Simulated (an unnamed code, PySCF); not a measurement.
C5H9NO, singlet, at a GFN2-xTB geometry, with bond 8-1 at 1.4 times its length. Base run: CASSCF(4,5)/STO-3G in PySCF.

PySCF was given this input:
```python
from pyscf import gto, scf, mcscf
import numpy

mol = gto.Mole()
mol.atom = '''
    C     2.10720116   -0.10500977    0.05273877
    N     0.69276021    0.08947286   -0.09242772
    C     0.15077380    0.97968380   -1.09018834
    C    -1.32723111    1.09733761   -0.70103886
    C    -1.60250405   -0.19760898    0.06144314
    C    -0.23576700   -0.62387155    0.57996320
    O    -0.00359619   -1.45538346    1.42832844
    H     2.79406605    1.20793077    0.43355234
    H     2.54615740   -0.47875341   -0.87659786
    H     2.25859904   -0.83746840    0.84410616
    H     0.27239489    0.54826087   -2.09368463
    H     0.67052159    1.94185866   -1.06669640
    H    -1.46931648    1.95440456   -0.04213967
    H    -1.97029220    1.22158077   -1.56994632
    H    -2.31015770   -0.08197437    0.87954577
    H    -1.97111413   -0.98714254   -0.59647635
'''
mol.basis = 'sto-3g'
mol.verbose = 4
mol.build()

mf = scf.RHF(mol)
mf.kernel()
mc = mcscf.CASSCF(mf, 5, 4)
mc.fix_spin_(ss=0.0)
mc.kernel()
occ = numpy.linalg.eigvalsh(mc.fcisolver.make_rdm1(mc.ci, mc.ncas, mc.nelecas))[::-1]
ss = mc.fcisolver.spin_square(mc.ci, mc.ncas, mc.nelecas)[0]
print('natural occupations', occ.round(4), ' <S^2>', round(ss, 4))
```

Programs used: unnamed code, PySCF; a row that names a program was run with it.

Variants of this job, named by their change:

| change | ΔE vs base (mEh) | natural occupations | <S^2> of the state |
|---|---|---|---|
| base | 0.000 | 1.98 1.91 0.09 0.02 0.00 | 0.00 |
| active space = 6 electrons, 6 orbitals | -39.532 | 1.98 1.92 1.91 0.09 0.08 0.02 | 0.00 |
| fix_spin_ = off | 0.000 | 1.98 1.91 0.09 0.02 0.00 | 0.00 |
| active space = 8 electrons, 7 orbitals | -42.141 | 2.00 1.98 1.92 1.91 0.09 0.08 0.02 | 0.00 |
| orbitals = fixed (CASCI); correction = SC-NEVPT2 | -301.3 | 2.00 1.98 0.02 0.00 0.00 | 0.00 |
| code = unnamed | -6.866 | - | - |
| conv_tol = 1e-5 | 0.002 | 1.98 1.91 0.09 0.02 0.00 | 0.00 |
| active space = 8 electrons, 6 orbitals | -9.973 | 2.00 2.00 1.92 1.90 0.10 0.08 | 0.00 |
| code = unnamed; correction = SC-NEVPT2, all electrons | -316.3 | - | - |
| correction = SC-NEVPT2 | -302.7 | 1.98 1.91 0.09 0.02 0.00 | 0.00 |
| solver = newton | 0.000 | 1.98 1.91 0.09 0.02 0.00 | 0.00 |

Active orbitals are taken around the Fermi level unless the row says otherwise; CASSCF can end in different local minima, and two programs can end on different orbitals. State-averaged rows give the lowest state.
